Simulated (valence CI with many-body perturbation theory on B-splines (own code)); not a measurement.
# Questions on Cf⁸²⁺

Computed by configuration interaction combined with many-body perturbation theory (CI+MBPT): six valence electrons over a frozen Dirac-Fock core [Ne], radial functions for each j: 9 s, 9 p, 8 d, 6 f, 3 g, 1 h, with the one-electron correlation potential Σ1, the two-electron term Σ2, the three-electron term Σ3, Breit, model QED; selected CI, second order for the rest, scaled by the run's own slope (own B-spline code, finite nucleus).

The last digits are not significant, and no measured levels were compared; by estimate large intervals hold to a few tenths of a per cent, small ones and those within an open d or f shell to about a per cent. Among the levels kept, up to 1400 cm⁻¹ of a level comes from second order outside the variational space, and about a tenth of that is noise between levels of different J, which matters for small intervals.

Levels are named by their leading jj configuration (3d3/2^4 stands for four electrons in 3d with j = 3/2), which in mixed levels can hold well under half, so a name can repeat and another be missing.

Rates and lifetimes use the calculated energies. Strong lines usually hold to 10 to 20 %, long lifetimes can be off by a factor of two.

Question: What is the ground level?

Answer: (3s^2 3p1/2^2 3p3/2^2) J=2, composition 67 % 3s2 3p4 3P + 33 % 3s2 3p4 1D, g = 1.312.

Question: What is the ionisation energy?

Answer: 11655 eV; NIST lists 11650 ± 170 eV (theoretical).

Question: How well does LS coupling describe the low levels?

Answer: Among the lowest 20 levels the leading LS term, summed over configurations, holds 45 % on average. For single configurations the figures are 45 % in LS and 100 % in jj coupling. Terms mix most in the J = 2 level at 8192.1 × 10³ cm⁻¹, where the leading one holds 23 %.

Question: What are the static dipole polarisabilities of the lowest levels?

Answer: (3s^2 3p1/2^2 3p3/2^2) J=2 0.000758; (3s^2 3p1/2^2 3p3/2^2) J=0 0.000756 bohr³, of which the core gives 1.18e-05.

Question: Where does the other parity begin?

Answer: At (3s^2 3p1/2^2 3p3/2 3d3/2) J=2, 2736.8 × 10³ cm⁻¹.

Question: Name the longest-lived excited levels whose lifetime is computed, and their main decay.

Answer: (3s^2 3p1/2^2 3p3/2 3d3/2) J=0 at 2846.8 × 10³ cm⁻¹ lives 428 ms, mostly by M1 to (3s^2 3p1/2^2 3p3/2 3d3/2) J=1; (3s^2 3p1/2^2 3p3/2^2) J=0 at 231.37 × 10³ cm⁻¹ lives 40.1 ms, mostly by E2 to (3s^2 3p1/2^2 3p3/2^2) J=2; (3s^2 3p1/2^2 3p3/2 3d5/2) J=4 at 5140.9 × 10³ cm⁻¹ lives 7.49 ns, mostly by M1 to (3s^2 3p1/2^2 3p3/2 3d3/2) J=3.

Question: Among levels below 17066 × 10³ cm⁻¹, which E1 lines absorb most strongly from the ground level?

Answer: to (3s^2 3p1/2 3p3/2^2 3d3/2) J=2 at 0.6816 nm, f = 0.380; to (3s^2 3p1/2 3p3/2^2 3d3/2) J=3 at 0.6873 nm, f = 0.331; to (3s^2 3p1/2 3p3/2^2 3d3/2) J=1 at 0.6778 nm, f = 0.173.

The run behind this took 7.5 min on one thread of Intel Xeon at 2.3 GHz. The host was shared, so the time is rough.
